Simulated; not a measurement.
Values are calculated unless marked as measured or tabulated.
Species: Co+. Configuration: [Ar] 3d6 4p2 (not the ground configuration). Level of theory: Dirac Kohn-Sham, B86b exchange with PBE correlation, spin-unpolarised, spherical densities, point nucleus; open shells fill j = l - 1/2 first (a radial shooting solver on a logarithmic mesh with Libxc functionals).

Radial electron density D(r) = 4 pi r^2 rho(r):

r (bohr)  D(r) (e/bohr)
0.001859         0.5982
0.00213          0.7697
0.002441         0.9882
0.002796          1.266
0.003204          1.616
0.00367           2.058
0.004205          2.610
0.004817          3.297
0.005519          4.144
0.006323          5.180
0.007245          6.435
0.0083            7.937
0.009509          9.709
0.01089           11.76
0.01248           14.10
0.0143            16.70
0.01651           19.67
0.01892           22.58
0.02168           25.46
0.02483           28.12
0.02845           30.35
0.0326            31.95
0.03735           32.73
0.04279           32.58
0.04902           31.56
0.05616           29.89
0.06434           27.98
0.07372           26.39
0.08446           25.69
0.09676           26.30
0.1109            28.30
0.127             31.28
0.1455            34.37
0.1667            36.42
0.191             36.40
0.2188            33.82
0.2507            29.06
0.2872            23.30
0.3291            18.17
0.377             15.03
0.4319            14.40
0.4948            15.68
0.5669            17.47
0.6495            18.36
0.7442            17.52
0.8526            15.03
0.9768            11.62
1.119             8.161
1.292             5.174
1.481             3.242
1.696             2.090
1.944             1.484
2.227             1.178
2.551            0.9911
2.923            0.8171
3.348            0.6221
3.836            0.4212
4.395            0.2477
5.035            0.1244
5.769           0.05233
6.609           0.01799
7.572          0.004914
8.675          0.001034
9.939         0.0001626

D(r) has 3 maxima, at r = 0.0392, 0.179, 0.655 bohr, and minima at 0.0851, 0.418 bohr, inside which lie 2.12, 10.72 electrons.

Cost: the run behind this took 0.14 s on one thread (processor not recorded).
